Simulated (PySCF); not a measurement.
This script is equivalent to a calculation on Rf⁷¹⁺ (rutherfordium, charge +71).

```python
from pyscf import gto, scf, dft, mp, cc
mol = gto.M(atom="Rf 0 0 0", charge=71, spin=3, symmetry="D2h",
            basis=gto.etbs([(0, 17, 13, 2.5), (1, 11, 17, 2.5), (2, 7, 30, 2.5), (3, 4, 79, 2.7), (4, 4, 120, 2.7)]))
mf = scf.UHF(mol)
mf.irrep_nelec = {'Ag': (6, 6), 'B1g': (1, 1), 'B2g': (1, 1), 'B3g': (1, 1), 'B1u': (3, 2), 'B2u': (3, 2), 'B3u': (3, 2)}
mf.kernel()
```

**Question.** What total energy does it give?

**Answer.** -29705.96477 hartree (calculated).

**Question.** Which occupied shell lies highest, and where?

**Answer.** 4p α, at -5245.8 eV.

**Question.** What is ⟨S²⟩, and what would a pure spin state give?

**Answer.** 3.750, against 3.75.

A non-relativistic calculation at this Z misses sizeable relativistic shifts. Spin-orbit coupling, which splits the p, d and f shells strongly at this Z, is absent. Spin-orbit coupling is strong in this species (close to jj coupling), so the high-spin LS determinant is a model state, not a physical level.
